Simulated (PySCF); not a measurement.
C₃H₁₂AsGa, triplet, geometry from GFN2-xTB (such geometries of metal compounds can be far from the true shape) (a higher spin typed on purpose: for a closed-shell molecule this is an excited state).

The PySCF input:
```python
from pyscf import gto, scf

mol = gto.Mole()
mol.atom = '''
    Ga   -1.59714046    0.78702827    1.27620360
    C    -0.25483891    2.15322176    0.01161115
    H     0.54724974    1.53517534   -0.37872784
    H     0.09425280    2.82636247    0.78914382
    H    -0.79901841    2.67479020   -0.76498864
    C    -0.22393142   -0.51295336    2.27381462
    H     0.35593753    0.02209191    3.02732323
    H     0.45787069   -0.89052330    1.50556406
    H    -0.71730179   -1.35788278    2.75596210
    C    -1.87382312   -0.11510566   -0.81147471
    H    -2.41719229    0.55008284   -1.47113876
    H    -2.46106315   -0.98871968   -0.54259711
    H    -0.90060500   -0.39122876   -1.20574420
    As    1.92843545   -1.00245299   -1.38713552
    H     1.51181508   -0.54222863   -2.74948821
    H     1.17521212   -2.27433470   -1.60764093
    H     3.14138739   -1.63148930   -1.98821326
'''
mol.basis = '3-21g'
mol.spin = 2
mol.verbose = 4
mol.build()

mf = scf.UHF(mol)
mf = mf.density_fit(auxbasis='def2-universal-jkfit')
mf.kernel()
```

Question: What is the computed dipole moment (DF-HF/3-21G (PySCF))?

Answer: 1.89 D

Question: What is the computed HOMO energy (DF-HF/3-21G)?

Answer: -7.06 eV

Question: Give the number of basis functions at the level DF-HF/3-21G.

Answer: 95

Question: What total energy does DF-HF/3-21G give?

Answer: -4257.052976 Ha

Question: Give the Mulliken (on the basis functions themselves) charges in atom order at the level DF-HF/3-21G.

Answer: Ga1 0.70, C2 -0.79, H3 0.24, H4 0.22, H5 0.22, C6 -0.98, H7 0.18, H8 0.19, H9 0.18, C10 -0.80, H11 0.22, H12 0.21, H13 0.21, As14 0.26, H15 -0.09, H16 -0.08, H17 -0.10

Question: Give the <S^2> at the level DF-HF/3-21G.

Answer: 2.054

These values belong to the state on which the SCF converged, which isn't shown to be the lowest.
